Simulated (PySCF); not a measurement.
An unknown is described by computed data only.

Formula: C3H9Cl3InN.

* Polarisability: 119.7 au [wB97X-D/def2-SVPD]
* 13C NMR: chemical shifts (computed TMS as zero) by class: 46.1 (3 C) ppm [GIAO PBE0/pcSseg-1 (def2-TZVP on In)]
* 1H NMR: chemical shifts (computed TMS as zero) by class: 2.54 (9 H) ppm [GIAO PBE0/pcSseg-1 (def2-TZVP on In)]
* NMR, other nuclei: isotropic shieldings of nuclei other than C and H, by class: 214 (1 N), 993 (3 Cl) ppm [GIAO PBE0/pcSseg-1 (def2-TZVP on In)]
* Dipole: 6.21 D [wB97X-D/def2-SVPD]
* UV, first state: lowest singlet excitation: 5.81 eV (213 nm, f = 0.000) [TDDFT wB97X-D/def2-SVPD]
* Triplet: lowest triplet excitation (Tamm–Dancoff): 5.50 eV [TDA wB97X-D/def2-SVPD]
* Rotational structure: rotational constants A, B, C: 0.754, 0.711, 0.699 GHz [PBE0-D3(BJ)/def2-SVP]
* UV, strongest line: among the 10 lowest singlet transitions: S9 at 7.59 eV (163 nm, f = 0.240) [TDDFT wB97X-D/def2-SVPD]

Electronic properties: PySCF, gas phase, density fitting. Levels stand in brackets. Isolated species at its PBE0-D3(BJ)/def2-SVP geometry, gas phase. Atoms past krypton carry effective core potentials; spin–orbit coupling is left out. Each NMR value is the plain mean over a class of atoms that symmetry, rotation or inversion makes alike.

Question: Give a SMILES that accounts for the data.

Answer: 3 carbons fall into 1 class: carbon bonded to N and 3 H (46.1 ppm, 3 C). All hydrogens form one class (2.54 ppm): hydrogen on carbon. The other shieldings belong to: 214 ppm, nitrogen bonded to 3 C and In; 993 ppm, chlorine bonded to In. By its constants the optimised geometry is a nearly prolate symmetric top. Structure: In(NMe3)Cl3 (`C[N](C)(C)->[In]([Cl])([Cl])[Cl]`). The assignments are read from this structure; whether some other isomer fits the data as well wasn't checked.

Wall times with 17 atoms in the input: PBE0/pcSseg-1 In:def2-TZVP NMR shielding, 70 s; TDDFT wB97X-D/def2-SVPD, 2.5 min; PBE0-D3(BJ)/def2-SVP geometry optimisation, 3.5 min. They ran on one thread of Arm Neoverse V1. The times give a sense of scale, and aren't a controlled comparison. The hosts were shared, so the times are rough.
